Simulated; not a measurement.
All-electron atom: Fe3+ in [Ne] 3p6 3d5 4p2 (not the ground configuration).

Method: non-relativistic Kohn-Sham, BLYP, spin-unpolarised, spherical densities, point nucleus; computed with a radial shooting solver on a logarithmic mesh with Libxc functionals.

Energy parts (hartree):
| part | energy |
|---|---|
| total | -1253.20055 |
| kinetic | 1252.34507 |
| electron-nucleus | -2934.97558 |
| Hartree | 482.56100 |
| exchange-correlation | -53.13104 |

Orbitals (lengths in bohr, moments of r in powers of bohr; r(max) is where P^2 peaks):
orbital,occ.,eigenvalue (hartree),<r^2>,r(max)
1s,2,-257.4007,0.004689,0.03895
2s,2,-32.02349,0.08593,0.2251
2p,6,-27.98285,0.06863,0.1807
3s,0,-5.50261,0.7223,0.6982
3p,6,-4.29371,0.7801,0.7006
3d,5,-2.30072,0.9436,0.6575
4p,2,-1.09557,6.146,2.090
4d,0,-0.67928,10.38,2.687

The highest occupied level is 4p at -29.812 eV. The configuration is held as typed, so some empty levels lie below it. Virial ratio -V/T = 2.00068.

Run on one thread of a shared host, so times are rough (Arm Neoverse V2): 0.07 s of CPU time, 0.07 s wall, 14 iterations on 2501 mesh points.
